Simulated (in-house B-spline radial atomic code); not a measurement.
Successive ionisation energies of actinium; each step leads to the configuration of the next row (after the last: bare). Dirac energy differences include first-order Breit, QED and recoil terms. NIST's values go from ground level to ground level; the uncertainty of those that are theory runs from under 0.1 % in few-electron ions to several per cent in heavy many-electron ones. Computed with a B-spline radial code for spherical atoms: Dirac-Hartree-Fock, jj configuration that fills j = l - 1/2 first, finite nuclei.

A number in brackets counts the electrons of a j subshell.

| ion | configuration | ionisation energy (eV) | tabulated value (eV) | computed minus tabulated (eV) | highest orbital | largest mean radius (bohr) |
| --- | --- | --- | --- | --- | --- | --- |
| Ac71+ | [Ne] 3s2 3p6 | 8972.7 | 8970 | 3 | 3p3/2 | 0.15086 |
| Ac72+ | [Ne] 3s2 3p1/2(2) 3p3/2(3) | 9128.3 | 9120 | 8 | 3p3/2 | 0.1502 |
| Ac73+ | [Ne] 3s2 3p1/2(2) 3p3/2(2) | 9284.8 | 9290 | -5 | 3p3/2 | 0.1496 |
| Ac74+ | [Ne] 3s2 3p1/2(2) 3p3/2(1) | 9442.3 | 9440 | 2 | 3p3/2 | 0.14899 |
| Ac75+ | [Ne] 3s2 3p1/2(2) | ? | ? | ? | ? | ? |
| Ac76+ | [Ne] 3s2 3p1/2(1) | 10665.1 | 10660 | 5 | 3p1/2 | 0.14354 |
| Ac77+ | [Ne] 3s2 | 11026.8 | 11030 | -3 | 3s1/2 | 0.14307 |
| Ac78+ | [Ne] 3s1 | 11197.9 | 11200 | -2 | 3s1/2 | 0.14256 |
| Ac79+ | [He] 2s2 2p6 | 23478.8 | 23480 | -1 | 2p3/2 | 0.058564 |
| Ac80+ | [He] 2s2 2p1/2(2) 2p3/2(3) | ? | ? | ? | ? | ? |
| Ac81+ | [He] 2s2 2p1/2(2) 2p3/2(2) | 24326.9 | 24340 | -13 | 2p3/2 | 0.058161 |
| Ac82+ | [He] 2s2 2p1/2(2) 2p3/2(1) | ? | ? | ? | ? | ? |
| Ac83+ | [He] 2s2 2p1/2(2) | 28611.8 | 28610 | 2 | 2p1/2 | 0.057762 |
| Ac84+ | [He] 2s2 2p1/2(1) | 29158.9 | 29160 | -1 | 2p1/2 | 0.057516 |
| Ac85+ | [He] 2s2 | 29853.6 | 29850 | 4 | 2s1/2 | 0.05727 |
| Ac86+ | [He] 2s1 | 30292.3 | 30293.1 | -1 | 2s1/2 | 0.057051 |
| Ac87+ | 1s2 | 119938.2 | 119945.7 | -7 | 1s1/2 | 0.014258 |
| Ac88+ | 1s1 | 122061.9 | 122063.1 | -1 | 1s1/2 | 0.014182 |

Fill in the row of Ac75+.

ionisation energy (eV): 10482.4; tabulated value (eV): 10480; computed minus tabulated (eV): 2; highest orbital: 3p1/2; largest mean radius (bohr): 0.14402.

Fill in the row of Ac80+.

ionisation energy (eV): 23901.2; tabulated value (eV): 23890; computed minus tabulated (eV): 11; highest orbital: 2p3/2; largest mean radius (bohr): 0.058362.

Fill in the row of Ac82+.

ionisation energy (eV): 24756.1; tabulated value (eV): 24760; computed minus tabulated (eV): -4; highest orbital: 2p3/2; largest mean radius (bohr): 0.057961.

Where is the largest jump?

From Ac86+ to Ac87+, by a factor of 3.96 (30292 to 119940 eV); the highest orbital goes from 2s1/2 to 1s1/2.

Cost: 18 timed runs behind this took 0.08 to 0.74 s of wall time each (median 0.2 s), on one thread (processor not recorded).
